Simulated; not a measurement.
Program: an electronic-structure code.

input.yaml

```yaml
crystal:
  periodic: [false, false, false]
  atoms:
    - { symbol: Ta, position_ang: [0.0, 0.0, 0.0] }
    - { symbol: F, position_ang: [2.28, 0.0, 0.0] }
    - { symbol: F, position_ang: [0.0, 0.0, 1.93] }
    - { symbol: O, position_ang: [0.0, 0.0, -2.02] }
    - { symbol: H, position_ang: [-0.6343, -0.71, -2.3571] }
    - { symbol: Cl, position_ang: [-1.235, 2.139, 0.0] }
    - { symbol: O, position_ang: [-1.01, -1.7493, 0.0] }
    - { symbol: H, position_ang: [-1.6563, -1.7655, 0.776] }
    - { symbol: O, position_ang: [0.7315, 1.9594, -1.004] }
    - { symbol: H, position_ang: [1.5389, 1.763, -1.5782] }
    - { symbol: H, position_ang: [1.9139, 1.1594, -0.594] }
basis:
  gaussian: { orbitals: def2-SVP }
hamiltonian:
  xc: pbe0
  dispersion: d4
neb:
  order_check: false
  images: 7
  f_tol: 0.03
  max_iterations: 8
  final_atoms:
    - { symbol: Ta, position: [0.0, 0.0, 0.0] }
    - { symbol: F, position: [2.28, 0.0, 0.0] }
    - { symbol: F, position: [0.0, 0.0, 1.93] }
    - { symbol: O, position: [0.0, 0.0, -2.02] }
    - { symbol: H, position: [-0.6343, -0.71, -2.3571] }
    - { symbol: Cl, position: [-1.235, 2.139, 0.0] }
    - { symbol: O, position: [-1.01, -1.7493, 0.0] }
    - { symbol: H, position: [-1.6563, -1.7655, 0.776] }
    - { symbol: O, position: [0.7315, 1.9594, -1.004] }
    - { symbol: H, position: [1.5389, 1.763, -1.5782] }
    - { symbol: H, position: [1.9139, 1.1594, -0.594] }
  initial_path: idpp
```

Run as:

```bash
$ dft run input.yaml --threads 4 --pin off --max-ram 5120MiB --backend cpu --events-out ev --progress --plain --runs-dir out
```

**Question.** What does the program answer?

**Answer.** The program refused the input.

```
Error: 11 input errors — fix all and re-run
  1. invalid value for `neb.final_atoms`: atom 0 takes position alone, and under basis.gaussian position_ang alone
  2. invalid value for `neb.final_atoms`: atom 1 takes position alone, and under basis.gaussian position_ang alone
  3. invalid value for `neb.final_atoms`: atom 2 takes position alone, and under basis.gaussian position_ang alone
  4. invalid value for `neb.final_atoms`: atom 3 takes position alone, and under basis.gaussian position_ang alone
  5. invalid value for `neb.final_atoms`: atom 4 takes position alone, and under basis.gaussian position_ang alone
  6. invalid value for `neb.final_atoms`: atom 5 takes position alone, and under basis.gaussian position_ang alone
  7. invalid value for `neb.final_atoms`: atom 6 takes position alone, and under basis.gaussian position_ang alone
  8. invalid value for `neb.final_atoms`: atom 7 takes position alone, and under basis.gaussian position_ang alone
  9. invalid value for `neb.final_atoms`: atom 8 takes position alone, and under basis.gaussian position_ang alone
 10. invalid value for `neb.final_atoms`: atom 9 takes position alone, and under basis.gaussian position_ang alone
 11. invalid value for `neb.final_atoms`: atom 10 takes position alone, and under basis.gaussian position_ang alone
```

The PBE0-D4/def2-SVP path search behind this (11 atoms in its input) lasted 0.03 s of wall time on 4 threads of Arm Neoverse V2. The host was shared, and the program was a development build.
